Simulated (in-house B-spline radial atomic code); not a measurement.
Mn⁺. Computed with a B-spline radial atomic code. Model: all-electron spherical atom, spin shells full or empty, radial basis limit, no spin-orbit coupling: exact exchange with a local potential (Slater, KLI or optimised effective potential, whose far tail is KLI's), no correlation.

Empty minority-spin level lies below the highest occupied level: each spin potential is zero at infinity, spin occupations fixed.

The run also made RPA and GW results, which its time includes.

The Slater potential averages the orbital exchange potentials with the orbital densities as weights, KLI adds orbital constants, and the optimised effective potential minimises the exact-exchange energy among local potentials. So their energies lie above Hartree-Fock in the order OEP, KLI, Slater. All fall off as −1/r, unlike LDA and GGA exchange.

Command:
```bash
python run_gw.py task.json out
```
Settings (lengths in bohr, energies in hartree):
```
Z                      25
electrons              24
configuration          [Ar] 3d5 4s1
hamiltonian            nr
method                 oep
lmax                   9
spin_polarised         True
box_radius             23.78
intervals              74
ion_configuration      [Ar] 3d5
```

Time taken, with all properties: 7.6 s on 1 thread of Intel(R) Xeon(R) Platinum 8488C (Sapphire Rapids) (shared host).

Given: hamiltonian non-relativistic; mean-field start exchange-only OEP.

Computed: energy above Hartree-Fock 9.2244 millihartree; virial ratio -E/T less 1 0.

```
radius (bohr)  r times exchange potential up (hartree bohr)  r times exchange potential down (hartree bohr)
        0.002                                     -0.039796                                       -0.040622
      0.00249                                     -0.049496                                       -0.050524
       0.0031                                     -0.061531                                       -0.062813
      0.00387                                     -0.076632                                       -0.078232
      0.00482                                     -0.095108                                       -0.097099
        0.006                                      -0.11775                                        -0.12023
      0.00747                                      -0.14542                                        -0.14851
      0.00931                                      -0.17907                                        -0.18292
       0.0116                                      -0.21922                                        -0.22401
       0.0144                                      -0.26539                                        -0.27135
        0.018                                      -0.31967                                        -0.32712
       0.0224                                      -0.37789                                        -0.38716
       0.0279                                      -0.43806                                        -0.44959
       0.0348                                      -0.49437                                        -0.50876
       0.0433                                      -0.53657                                        -0.55446
        0.054                                      -0.55167                                        -0.57386
       0.0672                                      -0.52569                                         -0.5533
       0.0837                                      -0.47821                                        -0.51311
        0.104                                      -0.50789                                        -0.55154
         0.13                                      -0.65513                                        -0.70882
        0.162                                      -0.80779                                        -0.87365
        0.202                                      -0.91304                                        -0.99454
        0.251                                      -0.94696                                         -1.0493
        0.313                                      -0.86683                                        -0.99854
         0.39                                      -0.69396                                        -0.77688
        0.485                                      -0.80913                                        -0.72461
        0.604                                             ?                                               ?
        0.753                                       -1.2942                                         -1.2604
        0.938                                       -1.3864                                         -1.3552
         1.17                                       -1.3514                                         -1.3647
         1.46                                       -1.1845                                         -1.3061
         1.81                                      -0.95702                                         -1.2247
         2.26                                      -0.83797                                         -1.1496
         2.81                                      -0.88913                                         -1.0923
          3.5                                      -0.96972                                         -1.0496
         4.36                                             ?                                               ?
         5.44                                       -1.0251                                         -1.0184
```

Task: What belongs in the row 0.604?

Result: r times exchange potential up (hartree bohr): -1.1006; r times exchange potential down (hartree bohr): -1.065.

Task: What belongs in the row 4.36?

Result: r times exchange potential up (hartree bohr): -1.0133; r times exchange potential down (hartree bohr): -1.0297.

| occupied | level (hartree) | Hartree-Fock level (hartree) |
| --- | --- | --- |
| 1s up | -234.6 | -240.83 |
| 1s down | -235.01 | -240.83 |
| 2s up | -27.33 | -29.469 |
| 2s down | -27.658 | -29.331 |
| 2p up | ? | ? |
| 2p down | -23.792 | -25.039 |
| 3s up | -3.6265 | -4.316 |
| 3s down | ? | ? |
| 3p up | -2.5147 | -3.0206 |
| 3p down | -2.5175 | -2.5186 |
| 3d up | -0.7471 | -0.93336 |
| 4s up | -0.54513 | -0.54401 |

Task: What belongs in the row 2p up?

Result: level (hartree): -23.44; Hartree-Fock level (hartree): -25.17.

Task: What belongs in the row 3s down?

Result: level (hartree): -3.6241; Hartree-Fock level (hartree): -3.8939.

| empty | level (hartree) |
| --- | --- |
| 3d down | -0.77436 |
| 4s down | ? |
| 4p down | -0.43055 |
| 4p up | ? |
| 5s down | -0.24383 |
| 5s up | -0.23265 |
| 4d down | -0.21777 |
| 4d up | -0.20985 |
| 5p down | -0.19222 |

Task: What belongs in the row 4s down?

Result: level (hartree): -0.62147.

Task: What belongs in the row 4p up?

Result: level (hartree): -0.38016.

The highest level, 4s up, differs from Hartree-Fock by -0.031 eV and the deepest, 1s down, by +158 eV: a local potential can match the highest level but can't give each shell its own exchange.
